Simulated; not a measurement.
Program: an electronic-structure code. Geometries: PBE0-D4/def2-TZVP. ΔE: electronic, gas phase. CCSD(T)/CBS adds triple-zeta CCSD(T) − MP2 to the extrapolated MP2 energy (def2 sets, frozen cores). DFT in def2-TZVPP. For Ge outer-core shells are correlated without core-valence functions, which leaves a few kJ/mol of doubt a bond. Scalar relativity is left out up to krypton. Each species was taken in one conformer, which may not be the lowest.

`C[BH][GeH3]` + `BNC` → `BN(C)BC` + GeH₄  (cleavage of the B–Ge bond)

```csv
species,B2PLYP energy (Eh)
`C[BH][GeH3]`,-2143.72031
`BNC`,-121.27650
`BN(C)BC`,-186.02493
GeH₄,-2079.01202
```

Task: Work out ΔE.

Result: ΔE = (-186.02493) + (-2079.01202) − (-2143.72031) − (-121.27650) = -0.04014 Eh = -105.4 kJ/mol. CCSD(T)/CBS gives -104.5 kJ/mol.

Largest T1 diagnostic among the species: 0.012.

The D4 term adds −5.0 kJ/mol with B3LYP and −2.8 kJ/mol with PBE0; it sums over pairs of atoms, weighted by their polarisabilities, and B3LYP, whose exchange is more repulsive, gets the larger term. From PBE to PBE0 (25 % exact exchange), in def2-TZVPP and without D4, ΔE moves by −5.3 kJ/mol.

B3LYP here is the variant with VWN-RPA as its local correlation; programs differ in this.

Wall times of runs on species here (5 to 14 atoms): PBE0-D4/def2-TZVPP single point (4 runs), 0.7 to 3.7 s each; CCSD(T)/def2-TZVPP single point (4 runs), 2.8 s to 3.3 min each. They ran on 2 to 4 threads of Arm Neoverse V1 or Arm Neoverse V2 (where recorded). Some hosts were shared, and the program was a development build.
